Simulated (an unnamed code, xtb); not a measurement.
**Two structures of CH2BeSi**

Structure X is `[BeH][CH]=[Si]`, a singlet and structure Y is a singlet given by its coordinates. Both are isolated molecules in the gas phase, relaxed with B3LYP-D4/def2-TZVP.

X (Å):

```yaml
atoms:
  - { symbol: C, position_ang: [-1.1313, 0.4726, -0.7760] }
  - { symbol: Be, position_ang: [-0.2352, -0.7663, -0.1247] }
  - { symbol: Si, position_ang: [-0.4212, 1.9438, -0.3859] }
  - { symbol: H, position_ang: [0.4713, -1.7655, 0.3900] }
  - { symbol: H, position_ang: [-1.9815, 0.0570, -1.3123] }
```

Y (Å):

```json
{"atom": "C", "x (Å)": "-0.8585", "y (Å)": "-0.1566", "z (Å)": "-0.5080"}
{"atom": "Be", "x (Å)": "-0.5692", "y (Å)": "-0.6457", "z (Å)": "1.0238"}
{"atom": "Si", "x (Å)": "-0.5503", "y (Å)": "0.8237", "z (Å)": "-1.7846"}
{"atom": "H", "x (Å)": "-0.3690", "y (Å)": "-1.0767", "z (Å)": "2.2632"}
{"atom": "H", "x (Å)": "-1.0026", "y (Å)": "1.0668", "z (Å)": "-3.1695"}
```

Close contacts (Å): C1–Be2 1.63, C1–Si3 1.64, Be2–H4 1.33, Si3–H5 1.48.

**Question.** Estimate which is lower in electronic energy at CCSD(T)/def2-TZVPP, and by roughly how much.

**Answer.** The CCSD(T)/def2-TZVPP calculation puts structure X lower, by 1.604 eV.

Level by level:

| level | geometry | E(Y) − E(X) (eV) | departure from the last row (eV) | job, with rough time for the two |
| --- | --- | --- | --- | --- |
| B3LYP-D4/def2-TZVP | B3LYP-D4/def2-TZVP | +1.748 | +0.144 | optimisation, 1.8 min |
| HF/def2-TZVPP | B3LYP-D4/def2-TZVP | +2.080 | +0.476 | part of the CCSD(T) run |
| MP2/def2-TZVPP | B3LYP-D4/def2-TZVP | +1.658 | +0.054 | part of the CCSD(T) run |
| CCSD(T)/def2-TZVPP | B3LYP-D4/def2-TZVP | +1.604 |  | single point, 38 s |

None of the levels shown reverses the order. The largest departure from CCSD(T)/def2-TZVPP is that of HF/def2-TZVPP, 0.476 eV. Levels run at GFN2-xTB geometries aren't shown.

With harmonic frequencies from B3LYP-D4/def2-TZVP (ideal gas, rigid rotor, one conformer each, 298.15 K, 1 atm): on the last row, ΔE + ΔZPE = +1.528, ΔH = +1.540, ΔG = +1.534 eV.

The T1 diagnostic of structure Y is large, so the coupled-cluster value is less sure. The correlated steps freeze 6 core orbitals; the last core shell of Be is correlated, in a basis made for valence electrons. Programs: unnamed code; the last row on 1 thread of Intel(R) Xeon(R) Processor @ 2.50GHz (Skylake/Cascade Lake) on a shared host.
